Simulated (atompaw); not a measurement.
Building the PAW (atompaw) potential for H (Z = 1) (LDA (PW92), scalar-relativistic).

| Property | Result |
| --- | --- |
| Element | hydrogen |
| Generator | atompaw 4.2.0.5 |
| Type | PAW |
| Functional | LDA (PW92) |
| Relativity | scalar-relativistic |
| Frozen core | none |
| Valence charge | 1 |
| Reference configuration | 1s1 |
| Partial waves | 1s (bound): rc 1.25 bohr; 1s channel at 0.35 Ry: rc 1.25 bohr; 2p channel at -0.2 Ry: rc 1.10 bohr; 2p channel at 2.3 Ry: rc 1.25 bohr |
| Local potential | bessel scheme, radius 1.05 bohr |
| Core correction | none |
| Augmentation charge | besselshape compensation charge, radius 1.00 bohr; PAW radius 1.25 bohr; waves and projectors: custom polynom2 7 10 vanderbiltortho |

All-electron outer shells of the reference configuration (LDA (PW92), scalar-relativistic, ld1.x):

```
shell  level (eV)  outermost node (bohr)  outermost maximum (bohr)
   1s       -6.35                      –                      1.05
```

Results:

```
Cutoffs needed                                           : 10 Ry and 18 Ry (the cutoffs (Ry, on a coarse ladder) from which the occupation-weighted sum of valence levels, in a spherical-Bessel basis at the reference potential, stays within 10 and 1 mRy of its value at 400 Ry)
Ghost test                                               : no extra level below or beside the all-electron valence levels (s, p, d, f tested) (spherical-Bessel basis up to 400 Ry, 20 bohr box)
Lowest eigenvalue of the overlap operator                : 0.97 (p channel)
Overlap eigenvalues printed by atompaw (projector basis) : 0.759, 1.93, 1.3e+03, 2.06e+04
Share of each valence orbital outside the PAW sphere     : 1s 60 %
```

Generation and tests took about 0.3 s on one core of a shared server CPU.
